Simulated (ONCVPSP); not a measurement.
## Varying the ONCV potential for U

Base potential:

uranium (U), optimised norm-conserving Vanderbilt (ONCV), made with ONCVPSP 4.0.1 (PBE, scalar-relativistic). Core [Xe] 4f14 5d10, reference 5f3 6s2 6p6 6d1 (charge +2). Waves: 6s: rc 1.75 bohr, ncon 5, nbas 9, qcut 2.9 1/bohr, 3 projectors, debl 2 Ha; 6p: rc 1.85 bohr, ncon 4, nbas 7, qcut 5.2 1/bohr, 2 projectors, debl 0.9 Ha; 6d: rc 2.60 bohr, ncon 4, nbas 8, qcut 3.2 1/bohr, 3 projectors, debl 2.7 Ha; 5f: rc 1.95 bohr, ncon 3, nbas 7, qcut 8.2 1/bohr, 2 projectors, debl 3.4 Ha. Local part: polynomial inside 1.15 bohr (lpopt 5, dvloc0 1 Ha). Core correction: Teter function, fcfact 3.5, rcfact 1.55.

In the s channel the program set the typed energies aside and used -2.240, 0.250, 2.250 Ha. In the p channel the program set the typed energies aside and used -1.333, 0.250 Ha.

Cutoffs, loose and tight: the cutoffs (Ha) at which the residual kinetic energy of the hardest occupied pseudo-wave falls to 1 and 0.1 mHa per electron. They do not see the model core or the augmentation charge, which bear on the density cutoff. Test errors are all-electron minus pseudo excitation energies from the reference, over the configurations 5f3 6s2 6p6 6d1 7s2; 5f3 6s2 6p6 6d1 7s1; 5f3 6s2 6p6 6d0; 5f3 6s2 6p6 6d1.5 7s1.5. A dash means not determined; rows that change the core or the reference have their own tests. The largest error is taken over the tests solved by every variant that gives reliable tests at all: 5f3 6s2 6p6 6d1 7s1; 5f3 6s2 6p6 6d1 7s2; 5f3 6s2 6p6 6d1.5 7s1.5.

A true bound ghost makes a file unfit for plane-wave use even where its test errors are small: the radial tests pick states by their node count and pass the ghost by.

```csv
change,outcome,"cutoff, loose","cutoff, tight",bound ghosts,GHOST(+) flags above zero,largest test error (meV)
base,"generated, projector energies reset by the program",71 Ha,79 Ha,"p, s","s, d",+1.8
"all radii but the core radius scaled by about 0.79 (s 1.38, p 1.46, d 2.04, f 1.54 bohr); local potential polynomial inside 0.90 bohr (lpopt 5, dvloc0 1 Ha)","generated, projector energies reset by the program",74 Ha,96 Ha,"s, p","s, p, d, f",+2.4
"all radii but the core radius scaled by about 0.84 (s 1.48, p 1.56, d 2.18, f 1.64 bohr); local potential polynomial inside 0.96 bohr (lpopt 5, dvloc0 1 Ha)","generated, projector energies reset by the program",89 Ha,103 Ha,"s, p","s, d, f",+2.5
"all radii but the core radius scaled by about 0.93 (s 1.62, p 1.72, d 2.40, f 1.80 bohr); local potential polynomial inside 1.06 bohr (lpopt 5, dvloc0 1 Ha)","generated, projector energies reset by the program",81 Ha,91 Ha,"s, p, f",d,+2.3
"all radii but the core radius scaled by about 1.07 (s 1.88, p 1.98, d 2.78, f 2.08 bohr); local potential polynomial inside 1.24 bohr (lpopt 5, dvloc0 1 Ha)","generated, projector energies reset by the program",61 Ha,69 Ha,none,"s, p, d",+1.5
"all radii but the core radius scaled by about 1.16 (s 2.02, p 2.14, d 3.00, f 2.26 bohr); local potential polynomial inside 1.32 bohr (lpopt 5, dvloc0 1 Ha)","generated, projector energies reset by the program",52 Ha,59 Ha,none,"s, p, d",-3.5
"all radii but the core radius scaled by about 1.24 (s 2.18, p 2.30, d 3.24, f 2.42 bohr); local potential polynomial inside 1.44 bohr (lpopt 5, dvloc0 1 Ha)","generated, projector energies reset by the program",43 Ha,50 Ha,none,"s, p",-5.9
"all radii but the core radius scaled by about 1.30 (s 2.28, p 2.40, d 3.38, f 2.54 bohr); local potential polynomial inside 1.50 bohr (lpopt 5, dvloc0 1 Ha)","generated, projector energies reset by the program",38 Ha,45 Ha,none,"s, p, d",-7.9
```

Reading the sweep of the scale of all radii but the core radius (base = 1) (base included, trends over the rows without a ghost): The loose cutoff falls from 61 Ha at 1.07 to 38 Ha at 1.3. A larger radius leaves more room for a smooth pseudo-wave, so fewer plane waves are needed; a smaller one forces it to follow the all-electron wave where it bends sharply. The median size of the test errors (rows with all tests solved) rises from 1.5 meV at 1.07 to 4.5 meV at 1.3. More of the atom is replaced by a form fitted at one configuration, so other configurations suffer as the radius grows. Bound ghosts are found at 0.79, 0.84, 0.93, 1.

Cost: 7 timed runs behind this took 5.6 to 6.6 s of wall time each (median 5.9 s), on one thread (processor not recorded).
